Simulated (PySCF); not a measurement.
# Electronic absorption of C7H9P

Compound: C7H9P.
Numbering: `[CH2:1]=[CH:2][c:3]1[cH:4][pH:5][c:6]([CH3:7])[cH:8]1` (hydrogens: H9, H10 on C1; H11 on C2; H12 on C4; H13 on P5; H14, H15, H16 on C7; H17 on C8)

Level of theory: TDDFT CAM-B3LYP/def2-SVPD, vertical, gas phase, core orbitals frozen in the response (PySCF). One conformer (not necessarily the lowest) at the GFN2-xTB geometry, without solvent, vibrations or thermal averaging. Torsions of this conformer, `[CH2:1]=[CH:2][c:3]1[cH:4][pH:5][c:6]([CH3:7])[cH:8]1`: C1–C2–C3–C4 -178°.

Task: List the vertical singlet excitations with oscillator strengths and describe the spectrum.

Result: 

```tsv
state	E (eV)	λ (nm)	ν̃ (cm⁻¹)	f	main configurations (H = HOMO, L = LUMO)
S1	4.51	274.9	36370	0.090	H→L (88%)
S2	5.13	241.9	41350	0.126	H-1→L (84%)
S3	5.76	215.4	46430	0.333	H→L+1 (82%)
S4	6.07	204.2	48970	0.059	H→L+3 (67%), H→L+5 (10%)
S5	6.10	203.3	49190	0.0071	H→L+2 (66%), H→L+4 (17%)
S6	6.22	199.3	50170	0.239	H-2→L (64%), H→L+3 (12%), H-1→L+1 (9%)
S7	6.65	186.6	53600	0.098	H-1→L+1 (59%), H-3→L (15%), H-2→L (10%)
S8	6.68	185.5	53900	0.0061	H→L+4 (47%), H→L+5 (13%), H→L+2 (13%)
```

Triplets (Tamm–Dancoff): T1 2.73 eV, H→L (90%); T2 3.77 eV, H-1→L (47%), H→L+1 (31%), H-2→L (8%); T3 4.50 eV, H-1→L (32%), H-2→L (25%), H→L+1 (22%).

The lowest singlet comes at 275 nm (435 kJ/mol) in the ultraviolet; it is of moderate strength; its leading configuration is HOMO→LUMO (88%). The strongest level in the table is S3 at 5.76 eV (215 nm, f = 0.333). Löwdin shares by element: HOMO carbon 67% or more (atoms not listed hold the other 33%); LUMO carbon 49% or more, phosphorus 12% (atoms not listed hold the other 39%). Orbital energies (eV): HOMO-3 -10.74, HOMO-2 -9.45, HOMO-1 -8.35, HOMO -7.49, LUMO -0.23, LUMO+1 1.08, LUMO+2 1.37. Of the 8 states listed, 6 reach f = 0.01 and none stays under 0.0005. The listed states span 2.17 eV. The window holds the lowest 8 singlets.

Run time: the TDDFT CAM-B3LYP/def2-SVPD run behind this (17 atoms in its input) took 2.2 min (wall time) on one thread (processor not recorded).
